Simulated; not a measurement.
Input (BHLYP/def2-TZVPD):

Input:
```yaml
crystal:
  periodic: [false, false, false]
  atoms:
    - {symbol: K, position_ang: [-0.00000000, -0.00000000, -1.27568738]}
    - {symbol: Cl, position_ang: [0.00000000, 0.00000000, 1.42576825]}
basis:
  gaussian:
    orbitals: def2-TZVPD
hamiltonian:
  xc: {name: BHLYP}
total_charge: 1
magnetization: {spin_polarized: true, initial_magnetization: 1}
```

Output:

```
Functional definition: BHLYP
integrals: 0.03 GiB planned
738 factors; their error is unknown
mean field: 0.30 GiB planned
mean field evaluation 1: about -28839.5948 eV, gradient 2.1e1 eV
mean field evaluation 2: about -28841.0401 eV, gradient 1.2e1 eV
mean field evaluation 4: about -28841.4720 eV, gradient 1.7e-1 eV
mean field evaluation 8: about -28841.7234 eV, gradient 5.4e-3 eV
mean field evaluation 16: about -28841.7234 eV, gradient 2.3e-5 eV
mean field -28841.72341215 eV, -1059.9137857743 hartree, gradient 1.2e-5 eV, S^2 0.754670; 1 other end points of the search recorded, 0 dependent functions left out
reference -28841.72356538 eV, -1059.9137914055 hartree; 18, 17 occupied and 64, 65 virtual orbitals, 738 factors
Total energy: -28841.72356538 eV, -1059.9137914055 hartree
```

This state (charge 1, doublet) is run at the relaxed geometry of the species with charge 0 and multiplicity 1.
